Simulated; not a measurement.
Species: CH2GeO2, SMILES `O=[CH][Ge][OH]` (charge 0, multiplicity 1).

Task: Give a relaxed geometry from the program with B3LYP-D3(BJ)/def2-TZVP.

Result: This is not unique; one that fits is the end point of this relaxation (other conformers can exist; outside a Z-matrix the atoms follow the SMILES, hydrogens last).
Z-matrix (Å, degrees):
```
C
O 1 1.2105
H 1 1.1157 2 118.42
Ge 1 2.1463 3 124.24 2 -179.99
O 4 1.7769 1 89.35 3 179.98
H 5 0.9776 4 109.90 1 0.00
```
